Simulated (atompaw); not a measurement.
# An all-electron radial function and its pseudo partner (neptunium (Np))

Columns: radius, all-electron u(r) and pseudo u(r) of the 6p shell (level -24.27 eV) of neptunium in the configuration [Xe] 4f14 5d10 5f4 6s2 6p6 6d1 7s1.75 7p0; LDA (PW92), non-relativistic, PAW (atompaw) scheme, atompaw 4.2.0.5.

| r (bohr) | all-electron | pseudo |
| --- | --- | --- |
| 0.115 | -0.2217 | 0.0091 |
| 0.231 | 0.2338 | 0.0362 |
| 0.346 | 0.2054 | 0.0795 |
| 0.462 | -0.1943 | 0.1375 |
| 0.577 | -0.4395 | 0.2065 |
| 0.692 | -0.4265 | 0.2836 |
| 0.808 | -0.2357 | 0.3657 |
| 0.923 | 0.0243 | 0.4476 |
| 1.038 | 0.2823 | 0.5264 |
| 1.154 | 0.5025 | 0.5990 |
| 1.269 | 0.6673 | 0.6613 |
| 1.385 | 0.7794 | 0.7118 |
| 1.500 | 0.8435 | 0.7480 |
| 1.615 | 0.8692 | 0.7696 |
| 1.731 | 0.8654 | 0.7762 |
| 1.846 | 0.8402 | 0.7686 |
| 1.962 | 0.7998 | 0.7478 |
| 2.077 | 0.7503 | 0.7161 |
| 2.192 | 0.6957 | 0.6756 |
| 2.308 | 0.6383 | 0.6283 |
| 2.423 | 0.5815 | 0.5776 |
| 2.538 | 0.5263 | 0.5255 |
| 2.654 | 0.4733 | 0.4736 |
| 2.769 | 0.4241 | 0.4244 |
| 2.885 | 0.3782 | 0.3783 |
| 3.000 | 0.3364 | 0.3364 |

Question: How many radial nodes do the two functions have?

Answer: The all-electron 6p function has n − l − 1 = 4 (the table is too coarse to show those close to the nucleus); the pseudo-wave has 0, since the states of the same l below it are removed with the core.

Question: Is the pseudo-wave norm-conserving?

Answer: No, it belongs to a PAW set: the norm inside the radius is not constrained, and the difference is carried by the augmentation charge.

The atompaw run behind this took 1.4 s on one thread (processor not recorded).
